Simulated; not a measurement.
All-electron atom: the seaborgium ion Sg14+ in [Xe] 4f14 5d10 5f(5/2: 6, 7/2: 5) 6s1 6p(1/2: 2, 3/2: 0) (not the ground configuration). Method: Dirac Kohn-Sham, PBE, spin-unpolarised, spherical densities, finite nucleus; Fermi nuclear charge, rms radius 5.97 fm (estimated from 0.836 A^(1/3) + 0.57 fm); computed with a radial shooting solver on a logarithmic mesh with Libxc functionals.

Normalised radial functions P(r) = r R(r) (large component), r in bohr:

```
   r/bohr * 5d3/2, o 5f5/2, + 5f7/2 (the largest magnitude, 1.48, reaches the edge; | marks zero, & curves that meet)
0.0004736                             &
0.0006317                             &
0.0008358                             &
 0.001115                             &
 0.001475                             &
 0.001967                             &
 0.002603                             &
 0.003472                             &
 0.004593                             &
 0.006127                             &
 0.008106                             &
  0.01081                             &*
  0.01431                             &*
  0.01908                             & *
  0.02525                             &   *
  0.03367                             &     *
  0.04455                             |&       *
  0.05942                             | &        *
  0.07862                             |   +o     *
   0.1049                             |     * &
   0.1387                         *   |          +o
   0.1851               *             |            &
   0.2468               *             |         &
   0.3266                            *o+
   0.4356                o+           |                 *
   0.5763       o+                    |                          *
   0.7686       &                     |                     *
    1.017             &               |          *
    1.356                     &       |  *
    1.795                          +o *
    2.394                             &
    3.167                             &
```

5d3/2: eigenvalue -453.70 eV, 2 radial nodes at r = 0.126, 0.334 bohr, <r> = 0.636 bohr, 90 % of the charge inside 0.915 bohr. 5f5/2: eigenvalue -273.25 eV, 1 radial node at r = 0.328 bohr, <r> = 0.766 bohr, 90 % of the charge inside 1.14 bohr. 5f7/2: eigenvalue -268.73 eV, 1 radial node at r = 0.333 bohr, <r> = 0.780 bohr, 90 % of the charge inside 1.16 bohr.

The run behind this took 0.39 s (wall time) on one thread (processor not recorded).
